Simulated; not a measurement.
Reactions of `C=NB(F)F`.

Gas-phase electronic energies from the program, PBE0-D4/def2-TZVP geometries. CCSD(T)/CBS adds triple-zeta CCSD(T) − MP2 to the extrapolated MP2 energy (def2 sets, frozen cores). This one scheme is used for every species. DFT in def2-TZVPP. For Br outer-core shells are correlated without core-valence functions, which leaves a few kJ/mol of doubt a bond. Scalar relativity is left out up to krypton. Each species was taken in one conformer, which may not be the lowest.

```csv
reaction,CCSD(T)/CBS(def2) (kJ/mol)
`C=NB(F)F` + H–F → `FB(F)F` + `C=N`,-74
`C=NB(F)F` + `Cl[SiH](Cl)Cl` → `FB(F)[Si](Cl)(Cl)Cl` + `C=N`,89
`C=NB(F)F` + HBr → `FB(F)Br` + `C=N`,-2
`C=NB(F)F` + CH₃NH₂ → `CNB(F)F` + `C=N`,-59
`C=NB(F)F` + HCl → `FB(F)Cl` + `C=N`,?
```

**Question.** Fill in the missing values. (Estimate.)

**Answer.** The calculation gave: `C=NB(F)F` + HCl → `FB(F)Cl` + `C=N`: -11.8 kJ/mol.

Largest T1 diagnostic: 0.013, for `C=NB(F)F`.

Wall-clock times of runs on species here: PBE0-D4/def2-TZVP vibrational analysis (12 runs), 1.2 s to 4.8 min each. They ran on 2 to 4 threads of various AMD EPYC, Arm Neoverse and Intel Xeon processors (where recorded). Some shared hosts; development build.
